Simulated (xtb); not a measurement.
CHF$_{3}$O$_{3}$S, charge -1, doublet, at the geometry of the source list (a state made from the parent by changing its charge; the spin is typed, not shown lowest). Base run: GFN2-xTB run with xtb.

Here is a job for xtb.
```
$ xtb mol.xyz --gfn 2 --chrg -1 --uhf 1 --json

# file mol.xyz
9

O      1.28650000    -0.33030000    -0.98130000
S      0.68400000     0.44560000     0.25820000
O      1.16040000    -0.15310000     1.45510000
O      0.77870000     1.83740000     0.04040000
C     -1.09730000    -0.06040000     0.03250000
F     -1.85290000     0.41370000     1.00630000
F     -1.55100000     0.37380000    -1.12970000
F     -1.14950000    -1.38820000     0.04620000
H      1.74110000    -1.13850000    -0.72760000
```

Each row names what was changed in the base input (with any setting that the change needs).

```json
[
 {"change": "base", "ΔE vs base (eV)": "0.00", "SCF cycles": "11"},
 {"change": "charge = 1; multiplicity = 2", "ΔE vs base (eV)": "18.78", "SCF cycles": "12"},
 {"change": "charge = -1; multiplicity = 4", "ΔE vs base (eV)": "9.38", "SCF cycles": "14"},
 {"change": "charge = -1; multiplicity = 6", "ΔE vs base (eV)": "20.10", "SCF cycles": "16"},
 {"change": "charge = -2; multiplicity = 1", "ΔE vs base (eV)": "4.57", "SCF cycles": "13"},
 {"change": "charge = 0; multiplicity = 3", "ΔE vs base (eV)": "9.90", "SCF cycles": "13"},
 {"change": "charge = 0; multiplicity = 1", "ΔE vs base (eV)": "2.23", "SCF cycles": "11"}
]
```

All states are at the same geometry, so the differences are vertical. In GFN-xTB differences between charges lack an empirical shift and aren't ionisation energies, and spin states lack spin polarisation.
